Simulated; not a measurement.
Gas-phase electronic energies from the program, PBE0-D4/def2-TZVP geometries. CCSD(T)/CBS adds triple-zeta CCSD(T) − MP2 to the extrapolated MP2 energy (def2 sets, frozen cores). This one scheme is used for every species. Functionals use def2-TZVPP. For Sc outer-core shells are correlated without core-valence functions, which leaves a few kJ/mol of doubt a bond. Scalar relativity is left out up to krypton. One conformer a species, not always the lowest.

Consider the ligand exchange at the Sc–N bond: `C[N](C)[Sc]([NH2])[NH2]` + NH₃ → `[NH2][Sc]([NH2])[NH2]` + dimethylamine.

`C[N](C)[Sc]([NH2])[NH2]`:

Cartesian coordinates in Å:
```
C -0.848 1.840 0.088
N -0.347 0.607 -0.458
C -0.512 0.541 -1.886
Sc 0.479 -0.839 0.633
N 1.137 -2.506 -0.252
N 0.650 -0.621 2.613
H -0.713 1.871 1.175
H -0.332 2.720 -0.329
H -1.923 1.977 -0.110
H -0.125 -0.404 -2.282
H 0.021 1.354 -2.405
H -1.570 0.610 -2.186
H 1.570 -3.295 0.213
H 1.106 -2.730 -1.239
H 1.052 -1.295 3.253
H 0.356 0.171 3.171
```

NH₃:

Z-matrix (Å, degrees):
```
N
H 1 1.013
H 1 1.013 2 107.1
H 1 1.013 2 107.1 3 -114.5
```

`[NH2][Sc]([NH2])[NH2]`:

```xyz
10

N     1.443   -0.761    1.146
Sc    0.003    0.003   -0.002
N    -1.070    1.555    0.645
N    -0.371   -0.791   -1.793
H     1.714   -0.442    2.068
H     2.041   -1.546    0.920
H    -1.823    2.017    0.151
H    -0.967    2.030    1.534
H     0.106   -1.578   -2.215
H    -1.077   -0.488   -2.453
```

`CNC`:

Z-matrix (Å, degrees):
```
C
N 1 1.445
H 1 1.094 2 109.4
H 1 1.092 2 110.0 3 117.9
H 1 1.104 2 114.0 3 -120.2
C 2 1.445 1 112.8 3 65.3
H 2 1.011 1 109.8 3 -171.9
H 6 1.104 2 114.0 1 54.9
H 6 1.094 2 109.4 1 -65.3
H 6 1.092 2 110.0 1 176.8
```

```tsv
level	ΔE (kcal/mol)
PBE-D4	1.4
CAM-B3LYP-D4	-0.4
B2PLYP	-0.3
MP2/def2-SVP	3.3
```

(1) What does CCSD(T)/CBS give? (Best estimate.)

(2) What do rigid-rotor, harmonic-oscillator terms from PBE0-D4/def2-TZVP frequencies (298.15 K, 1 bar) make of the CCSD(T)/CBS value? (Best estimate.)

Largest T1 diagnostic among the species: 0.014.

Answers

(1) Computed: +1.1 kcal/mol. The listed levels differ from it by 0.3, -1.5, -1.4, 2.2 kcal/mol.

(2) Computed: ΔZPE = +0.8 kcal/mol, ΔH = +1.1 kcal/mol, ΔS = 3 J/(mol·K), ΔG = +0.9 kcal/mol. Modes under 50 cm⁻¹ make the entropy rough.

Leaving LDA and LC-ωPBE aside and taking each functional with its dispersion term where it has one, the values, not all of them listed here, spread over 2.3 kcal/mol, from ωB97M-V to revPBE-D4. LDA lies +1.3 kcal/mol from PBE without D4. From BLYP to BHLYP (50 % exact exchange), in def2-TZVPP and without D4, ΔE moves by −1.1 kcal/mol. The D4 term adds +1.9 kcal/mol with B3LYP and +1.2 kcal/mol with PBE0; it sums over pairs of atoms, weighted by their polarisabilities, and B3LYP, whose exchange is more repulsive, gets the larger term.

B3LYP here is the variant with VWN-RPA as its local correlation; programs differ in this.

CCSD(T)/CBS has its own doubt, a few kJ/mol and more with outer-core shells, so smaller differences from it don't rank the levels.

Wall-clock times of runs on species here (4 to 16 atoms): revPBE-D4/def2-TZVPP single point (4 runs), 0.56 to 15 s each on 2 to 4 threads, plus one NVIDIA H100 GPU for one of the runs; PBE0-D4/def2-TZVPP single point (4 runs), 0.46 to 7.5 s each on 2 to 4 threads, plus one NVIDIA H100 GPU for one of the runs; CAM-B3LYP-D4/def2-TZVPP single point (4 runs), 0.56 to 15 s each on 2 to 4 threads, plus one NVIDIA H100 GPU for one of the runs; B97M-V/def2-TZVPP single point (4 runs), 1.2 to 10 s each on 2 to 4 threads, plus one NVIDIA H100 GPU for one of the runs; PBE0-D4/def2-TZVP relaxation (4 runs), 2.4 to 36 s each on 2 to 4 threads, plus one NVIDIA H100 GPU for one of the runs; PBE0-D4/def2-TZVP vibrational analysis (4 runs), 7.5 s to 4.5 min each on 2 to 4 threads, plus one NVIDIA H100 GPU for one of the runs. They ran on AMD EPYC 7R13 or Arm Neoverse V2 (where recorded). Some hosts and some GPUs were shared, and the program was a development build.
